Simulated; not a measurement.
Ga(NH2tBu)Me3 (C7H20GaN). The state is a singlet with charge 0. Geometry PBE-D4/def2-SVP; atoms count from 1.

Cartesian coordinates in Å:
```
Ga -0.239 -1.605 -0.647
N -0.058 0.601 -0.623
C 0.211 1.497 0.546
C 0.301 2.956 0.063
C -0.945 1.338 1.542
C 1.537 1.064 1.183
H 0.672 0.751 -1.337
H -0.935 0.894 -1.080
H 1.123 3.085 -0.671
H 0.497 3.643 0.911
H -0.646 3.278 -0.418
H -1.915 1.614 1.079
H -1.023 0.294 1.899
H -0.789 2.001 2.416
H 1.482 0.020 1.545
H 2.372 1.129 0.456
H 1.781 1.723 2.040
C -1.768 -1.996 0.590
H -2.628 -1.310 0.439
H -1.485 -1.962 1.663
H -2.139 -3.024 0.389
C 1.600 -2.229 -0.144
H 1.734 -3.276 -0.489
H 1.782 -2.224 0.951
H 2.402 -1.630 -0.625
C -0.665 -1.638 -2.616
H 0.146 -1.208 -3.242
H -1.607 -1.101 -2.865
H -0.802 -2.686 -2.955
```

**Question.** Estimate the Mulliken populations from the PBE0/def2-TZVP orbitals of the program.

**Answer.** 
```tsv
atom	charge (e)
Ga1	0.35
N2	-0.40
C3	0.05
C4	-0.36
C5	-0.36
C6	-0.36
H7	0.25
H8	0.25
H9	0.13
H10	0.13
H11	0.13
H12	0.12
H13	0.15
H14	0.13
H15	0.15
H16	0.12
H17	0.13
C18	-0.58
H19	0.12
H20	0.12
H21	0.13
C22	-0.57
H23	0.13
H24	0.12
H25	0.11
C26	-0.58
H27	0.12
H28	0.12
H29	0.13
```
Mulliken values and Mayer orders depend strongly on the basis.

**Question.** And the Mayer bond orders between bonded heavy atoms (over 0.3)?

**Answer.** Ga1–N2 0.39 (2.21 Å); Ga1–C18 0.93 (2.01 Å); Ga1–C22 0.94 (2.01 Å); Ga1–C26 0.94 (2.01 Å); N2–C3 0.89 (1.50 Å); C3–C4 1.01 (1.54 Å); C3–C5 1.01 (1.53 Å); C3–C6 1.01 (1.53 Å).
